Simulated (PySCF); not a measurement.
C5H14NSi (SMILES C[CH]N([SiH3])C(C)C), doublet, at a GFN2-xTB geometry. Base run: PySCF with HF/STO-3G.

Input for PySCF:
```python
from pyscf import gto, scf

mol = gto.M(
    atom='''
C     2.524837   -0.837642   -0.668558
C     1.077958   -1.119116   -0.546029
N     0.187556   -0.191036   -0.048795
Si    0.659015    1.433932    0.338006
C    -1.206100   -0.611912   -0.023521
C    -1.746694   -0.660685    1.405395
C    -2.080029    0.267044   -0.916447
H     3.043713   -0.847439    0.299504
H     2.990843   -1.594013   -1.298210
H     2.695639    0.143927   -1.113675
H     0.739757   -2.140424   -0.593447
H     0.905148    2.257660   -0.861785
H    -0.436996    2.046724    1.086532
H     1.868552    1.391542    1.159368
H    -1.240116   -1.631619   -0.427528
H    -2.741624   -1.099765    1.410411
H    -1.803709    0.336351    1.831465
H    -1.093777   -1.266952    2.028649
H    -1.658906    0.312410   -1.917882
H    -2.144269    1.276586   -0.520786
H    -3.083201   -0.148925   -0.978171
''',
    basis='sto-3g',
    charge=0,
    spin=1,
    verbose=3,
)

mf = scf.UHF(mol)
mf.kernel()
mf.analyze()
```

Variants of this job, named by their change:

```json
[
 {"change": "base", "ΔE vs base (mEh)": "0.000", "fitting functions": "-", "dipole (D)": "0.53"},
 {"change": "auxbasis = cc-pvtz-jkfit", "ΔE vs base (mEh)": "-0.031", "fitting functions": "1015", "dipole (D)": "0.53"},
 {"change": "auxbasis = cc-pvdz-jkfit", "ΔE vs base (mEh)": "0.240", "fitting functions": "854", "dipole (D)": "0.53"},
 {"change": "auxbasis = even-tempered beta=3.0", "ΔE vs base (mEh)": "-12.195", "fitting functions": "291", "dipole (D)": "0.54"},
 {"change": "auxbasis = even-tempered beta=2.0", "ΔE vs base (mEh)": "-3.586", "fitting functions": "452", "dipole (D)": "0.54"},
 {"change": "auxbasis = cc-pvtz-ri", "ΔE vs base (mEh)": "5.248", "fitting functions": "1028", "dipole (D)": "0.53"},
 {"change": "only_dfj = on; auxbasis = def2-universal-jfit", "ΔE vs base (mEh)": "-3.754", "fitting functions": "499", "dipole (D)": "0.53"},
 {"change": "auxbasis = cc-pvqz-jkfit", "ΔE vs base (mEh)": "-0.091", "fitting functions": "1498", "dipole (D)": "0.53"},
 {"change": "auxbasis = def2-universal-jfit", "ΔE vs base (mEh)": "1685.2", "fitting functions": "499", "dipole (D)": "0.53"},
 {"change": "exchange = seminumerical (SGX) (with mf = sgx.sgx_fit(mf, auxbasis='def2-universal-jfit'); with mf.with_df.dfj = True)", "ΔE vs base (mEh)": "-3.807", "fitting functions": "499", "dipole (D)": "0.53"}
]
```

A fitting set is made for a task (jfit for Coulomb, jkfit for Coulomb and exchange, ri for correlation) and for a family of orbital bases.

Open shells are given as the SCF converged; they aren't shown to be the lowest states, and a large step between rows can be another state.
